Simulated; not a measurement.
Species: the potassium ion K2+. Configuration: [Ne] 3s2 3p5.

Method: scalar-relativistic Kohn-Sham, B86b exchange with PBE correlation, spin-unpolarised, spherical densities, finite nucleus; Fermi nuclear charge, rms radius 3.4349 fm; computed with a radial shooting solver on a logarithmic mesh with Libxc functionals.

Energy parts (eV):
| part | energy |
|---|---|
| total | -16352.674 |
| kinetic | 16452.016 |
| electron-nucleus | -38542.917 |
| Hartree | 6634.278 |
| exchange-correlation | -896.049 |

Orbitals (lengths in bohr, moments of r in powers of bohr):
orbital  occ.  eigenvalue (eV)     <r^2>
1s          2        -3547.345  0.008834
2s          2        -376.8880    0.1779
2p          6        -303.6517    0.1521
3s          2         -56.3607     1.751
3p          5         -39.2460     2.149

The highest occupied level is 3p at -39.246 eV. The electron density at the nucleus is 5218 e/bohr^3 (large components only). Summed over all electrons, <r^2> = 15.53 bohr^2, which gives a Langevin (diamagnetic) susceptibility term of -12.3 x 10^-6 cm^3/mol.

Timing: the calculation behind this took 0.07 s on one thread (processor not recorded).
